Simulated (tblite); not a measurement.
GeI, charge +1, singlet, at a GFN2-xTB geometry (a state made from the parent by changing its charge); GFN1-xTB with ALPB(water) run with tblite.

Here is a job for tblite.
```
$ tblite run mol.xyz --method gfn1 --charge 1 --spin 0 --alpb water --json tblite.json --no-restart

# file mol.xyz
2

Ge    -0.00000000    -0.00000000    -1.52512381
I      0.00000000     0.00000000     0.92082947
```

The log (banner, timings and long lists left out):

```
xTB calculator
 | screened Coulomb repulsion
 | Coulomb electrostatics
 |  * isotropic Klopman-Ohno-Mataga-Nishimoto electrostatics
 |  * onsite third-order electrostatics
 | DFT-D3(BJ) dispersion correction
 | Interactions (3)
 | [1] alpb/gbsa reaction field model
 | [2] cds contribution to solvation
 | [3] empirical free energy shift and standard state/solvent correction

halogen bonding energy    0.0000000000000E+00 Eh
repulsion energy          1.3835753290320E-02 Eh
dispersion energy        -5.1281487255771E-04 Eh
interaction energy        5.9848182944233E-05 Eh
number of electrons       1.0000000000000E+01 e
integral cutoff           4.0000000000000E+01 bohr

------------------------------------------------------------
  cycle        total energy    energy error   density error
------------------------------------------------------------
      1     -5.208716125142  -5.2220989E+00   5.5738953E-01
      2     -5.236104773334  -2.7388648E-02   2.1382942E-01
      3     -5.210394226941   2.5710546E-02   1.8497645E-01
      4     -5.252189572061  -4.1795345E-02   7.8460414E-02
      5     -5.254314121094  -2.1245490E-03   4.8716393E-02
      6     -5.255146766830  -8.3264574E-04   1.7141427E-02
      7     -5.255333375857  -1.8660903E-04   3.0459541E-03
      8     -5.255337342694  -3.9668366E-06   1.6674845E-03
      9     -5.255338983405  -1.6407110E-06   2.6400540E-05
     10     -5.255338983832  -4.2701931E-10   4.0988272E-07
------------------------------------------------------------

electronic energy        -5.2687217704329E+00 Eh
total energy             -5.2553389838322E+00 Eh

Post processing:
 | Mayer-Wiberg bond orders

[Info] JSON dump of results written to 'tblite.json'
```
